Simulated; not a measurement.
Geometry optimisation, DFT PBE, scalar-relativistic, plane waves, PAW.

input.yaml

```yaml
crystal:
  lattice:
    - [11.518769, 0.0, 0.0]
    - [5.759385, 9.975547, 0.0]
    - [0.0, 0.0, 17.868765]
  atoms:
    - { symbol: H, position: [0.1111111, 0.1111111, 0.0559636] }
    - { symbol: H, position: [0.4444444, 0.1111111, 0.0559636] }
    - { symbol: H, position: [0.7777778, 0.1111111, 0.0559636] }
    - { symbol: H, position: [0.1111111, 0.4444444, 0.0559636] }
    - { symbol: H, position: [0.4444444, 0.4444444, 0.0559636] }
    - { symbol: H, position: [0.7777778, 0.4444444, 0.0559636] }
    - { symbol: H, position: [0.1111111, 0.7777778, 0.0559636] }
    - { symbol: H, position: [0.4444444, 0.7777778, 0.0559636] }
    - { symbol: H, position: [0.7777778, 0.7777778, 0.0559636] }
    - { symbol: Si, position: [0.1111111, 0.1111111, 0.1399089] }
    - { symbol: Si, position: [0.4444444, 0.1111111, 0.1399089] }
    - { symbol: Si, position: [0.7777778, 0.1111111, 0.1399089] }
    - { symbol: Si, position: [0.1111111, 0.4444444, 0.1399089] }
    - { symbol: Si, position: [0.4444444, 0.4444444, 0.1399089] }
    - { symbol: Si, position: [0.7777778, 0.4444444, 0.1399089] }
    - { symbol: Si, position: [0.1111111, 0.7777778, 0.1399089] }
    - { symbol: Si, position: [0.4444444, 0.7777778, 0.1399089] }
    - { symbol: Si, position: [0.7777778, 0.7777778, 0.1399089] }
    - { symbol: Si, position: [-0.1111111, 0.2222222, 0.1837706] }
    - { symbol: Si, position: [0.2222222, 0.2222222, 0.1837706] }
    - { symbol: Si, position: [0.5555556, 0.2222222, 0.1837706] }
    - { symbol: Si, position: [-0.1111111, 0.5555556, 0.1837706] }
    - { symbol: Si, position: [0.2222222, 0.5555556, 0.1837706] }
    - { symbol: Si, position: [0.5555556, 0.5555556, 0.1837706] }
    - { symbol: Si, position: [-0.1111111, 0.8888889, 0.1837706] }
    - { symbol: Si, position: [0.2222222, 0.8888889, 0.1837706] }
    - { symbol: Si, position: [0.5555556, 0.8888889, 0.1837706] }
    - { symbol: Si, position: [-0.1111111, 0.2222222, 0.3153554] }
    - { symbol: Si, position: [0.2222222, 0.2222222, 0.3153554] }
    - { symbol: Si, position: [0.5555556, 0.2222222, 0.3153554] }
    - { symbol: Si, position: [-0.1111111, 0.5555556, 0.3153554] }
    - { symbol: Si, position: [0.2222222, 0.5555556, 0.3153554] }
    - { symbol: Si, position: [0.5555556, 0.5555556, 0.3153554] }
    - { symbol: Si, position: [-0.1111111, 0.8888889, 0.3153554] }
    - { symbol: Si, position: [0.2222222, 0.8888889, 0.3153554] }
    - { symbol: Si, position: [0.5555556, 0.8888889, 0.3153554] }
    - { symbol: Si, position: [0.0, 0.0, 0.359217] }
    - { symbol: Si, position: [0.3333333, 0.0, 0.359217] }
    - { symbol: Si, position: [0.6666667, 0.0, 0.359217] }
    - { symbol: Si, position: [0.0, 0.3333333, 0.359217] }
    - { symbol: Si, position: [0.3333333, 0.3333333, 0.359217] }
    - { symbol: Si, position: [0.6666667, 0.3333333, 0.359217] }
    - { symbol: Si, position: [0.0, 0.6666667, 0.359217] }
    - { symbol: Si, position: [0.3333333, 0.6666667, 0.359217] }
    - { symbol: Si, position: [0.6666667, 0.6666667, 0.359217] }
    - { symbol: H, position: [0.6666667, 0.0, 0.4403642] }
    - { symbol: H, position: [0.0, 0.3333333, 0.4403642] }
    - { symbol: H, position: [0.3333333, 0.3333333, 0.4403642] }
    - { symbol: H, position: [0.6666667, 0.3333333, 0.4403642] }
    - { symbol: H, position: [0.0, 0.6666667, 0.4403642] }
    - { symbol: H, position: [0.3333333, 0.6666667, 0.4403642] }
    - { symbol: H, position: [0.6666667, 0.6666667, 0.4403642] }
    - { symbol: B, position: [0.1565626, 0.669591, 0.4851351] }
    - { symbol: F, position: [0.2867417, 0.5895361, 0.4961319] }
    - { symbol: F, position: [0.1064379, 0.7997676, 0.4961319] }
    - { symbol: F, position: [0.076508, 0.6194695, 0.4961319] }
basis:
  ecutwfc: 420.0
kpoints:
  mp_grid: { grid: [2, 2, 1] }
hamiltonian:
  xc: pbe
  pseudopotentials: { kind: paw, paw: { folder: soft_1 } }
scf:
  occupations: { method: gaussian, width: 0.05 }
  lower_state_search: "off"
relax:
  f_tol: 0.03
  max_steps: 60
  adjacent_minimum: "off"
  constraints:
    - { sites: [0, 1, 2, 3, 4, 5, 6, 7, 8, 9, 10, 11, 12, 13, 14, 15, 16, 17] }
```

Command:

```bash
$ dft run input.yaml --threads 4 --pin off --max-ram 10240MiB --backend cpu --events-out ev --progress --plain --runs-dir out
```

Task: Where does it end, and by what steps?

Result: The forces met the threshold. The force dipped under the threshold on the way, but the program's further checks kept it going. Limits of this set-up: coarse k mesh, thin slab, slab without dipole correction, no dispersion correction for a molecule that may bind weakly. After 49 steps the energy has fallen by 4.019 eV; F56 moved furthest, 2.91 Å.

| step | energy less start (eV) | largest force component (eV/Å) | accepted |
| --- | --- | --- | --- |
| 0 | 0.0000 | 4.893 | yes |
| 2 | -2.7392 | 1.545 | yes |
| 4 | -3.3462 | 1.185 | yes |
| 6 | -3.6569 | 0.571 | yes |
| 8 | -3.9198 | 0.307 | yes |
| 10 | -3.9714 | 0.328 | yes |
| 12 | -3.9834 | 0.313 | yes |
| 14 | -3.9947 | 0.111 | yes |
| 16 | -3.9974 | 0.153 | yes |
| 18 | -3.9986 | 0.121 | yes |
| 20 | -3.9916 | 0.469 | no |
| 22 | -4.0004 | 0.063 | yes |
| 24 | -4.0016 | 0.136 | yes |
| 26 | -4.0036 | 0.097 | yes |
| 28 | -4.0061 | 0.157 | yes |
| 30 | -4.0079 | 0.123 | yes |
| 32 | -4.0071 | 0.326 | no |
| 34 | -4.0120 | 0.212 | yes |
| 36 | -4.0161 | 0.181 | yes |
| 38 | -4.0161 | 0.181 | yes |
| 40 | -4.0174 | 0.032 | yes |
| 42 | -4.0178 | 0.046 | yes |
| 44 | -4.0185 | 0.025 | yes |
| 46 | -4.0189 | 0.044 | yes |
| 48 | -4.0190 | 0.041 | yes |
| 49 | -4.0190 | 0.022 | yes |

```xyz
56
Lattice="11.5188 0.0000 0.0000 5.7594 9.9755 0.0000 0.0000 0.0000 17.8688" Properties=species:S:1:pos:R:3
H 1.920 1.108 1.000
H 5.759 1.108 1.000
H 9.599 1.108 1.000
H 3.840 4.434 1.000
H 7.679 4.434 1.000
H 11.519 4.434 1.000
H 5.759 7.759 1.000
H 9.599 7.759 1.000
H 13.439 7.759 1.000
Si 1.920 1.108 2.500
Si 5.759 1.108 2.500
Si 9.599 1.108 2.500
Si 3.840 4.434 2.500
Si 7.679 4.434 2.500
Si 11.519 4.434 2.500
Si 5.759 7.759 2.500
Si 9.599 7.759 2.500
Si 13.439 7.759 2.500
Si 0.003 2.216 3.242
Si 3.844 2.214 3.298
Si 7.677 2.216 3.271
Si 1.926 5.541 3.273
Si 5.758 5.540 3.264
Si 9.598 5.541 3.278
Si 3.840 8.862 3.240
Si 7.665 8.880 3.305
Si 11.520 8.870 3.293
Si 0.032 2.245 5.610
Si 3.868 2.081 5.660
Si 7.679 2.207 5.628
Si 1.916 5.518 5.632
Si 5.784 5.516 5.618
Si 9.629 5.529 5.641
Si 3.803 8.825 5.608
Si 7.902 8.876 5.724
Si 11.446 8.905 5.655
Si 0.084 -0.067 5.869
Si 3.918 0.007 6.819
Si 7.658 -0.009 6.392
Si 1.990 3.289 6.393
Si 5.744 3.298 6.395
Si 9.601 3.300 6.397
Si 3.859 6.609 6.380
Si 7.695 6.627 6.407
Si 11.537 6.672 6.403
H 7.723 -0.015 7.894
H 1.906 3.299 7.895
H 5.780 3.326 7.898
H 9.638 3.284 7.899
H 3.855 6.652 7.887
H 7.688 6.608 7.910
H 11.534 6.639 7.907
B 4.883 8.300 10.023
F 5.657 7.298 10.402
F 5.338 9.189 9.146
F 3.668 8.436 10.524
```

Whether the end is a true minimum wasn't checked by a vibrational analysis.

Time of the run: 13 min on 4 threads of Arm Neoverse V2, on a shared host, peak memory 5.6 GiB.
